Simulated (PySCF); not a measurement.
Ionisation energy along the 3-electron series

Calculated with PySCF 2.14 and a two-component X2C-1e Hamiltonian (Gaussian nucleus, no Breit or QED terms), each ion in its own even-tempered basis scaled to its charge; GMP2 freezes nothing and drops the highest virtual spinors. Values in eV. NIST values: (m) measured, (s) semi-empirical, (t) theoretical.

```tsv
ion	configuration	GHF (screened spin-orbit)	GMP2 (screened spin-orbit)	NIST
U⁸⁹⁺	[He] 2s1	32895.4	32895.7	32836.5 ± 0.6 (t)
Pu⁹¹⁺	[He] 2s1	34688.6	34688.9	34625.8 ± 0.7 (t)
```

(1) Fill in the row of Np⁹⁰⁺.

Results:

(1) configuration: [He] 2s1; GHF (screened spin-orbit): 33782.7; GMP2 (screened spin-orbit): 33783.0; NIST: 33722.2 ± 0.7 (t).
